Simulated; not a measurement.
Reaction (formal exchange of groups at a Ga–O bond): `CC[O][Ga]([CH3])[F]` + SiH₄ → `[CH3][Ga]([F])[SiH3]` + `CCO`

Computed with an electronic-structure code on PBE0-D4/def2-TZVP structures; ΔE is electronic, products minus reactants. CCSD(T)/CBS is the MP2 limit (def2-TZVPP, def2-QZVPP) plus CCSD(T) − MP2 in def2-TZVPP, frozen cores. This one scheme is used for every species. For Ga outer-core shells are correlated without core-valence functions, which leaves a few kJ/mol of doubt a bond. Scalar relativity is left out up to krypton. One conformer a species, not always the lowest.

```csv
species,CCSD(T)/def2-TZVPP energy (Eh)
`CC[O][Ga]([CH3])[F]`,-2217.33517
SiH₄,-291.43564
`[CH3][Ga]([F])[SiH3]`,-2353.94934
`CCO`,-154.80018
```

(1) Work out ΔE.

Largest T1 diagnostic among the species: 0.014.

Answers

(1) ΔE = (-2353.94934) + (-154.80018) − (-2217.33517) − (-291.43564) = 0.02129 Eh = +13.4 kcal/mol. CCSD(T)/CBS gives +12.1 kcal/mol.

The D4 term adds +1.1 kcal/mol with B3LYP and +0.6 kcal/mol with PBE0; it sums over pairs of atoms, weighted by their polarisabilities, and B3LYP, whose exchange is more repulsive, gets the larger term.

B3LYP here is the variant with VWN-RPA as its local correlation; programs differ in this.

Wall-clock times of runs on species here: PBE0-D4/def2-TZVP vibrational analysis (3 runs), 9 s to 2.2 min each. They ran on 2 to 4 threads (processor not recorded). Development build of the program.
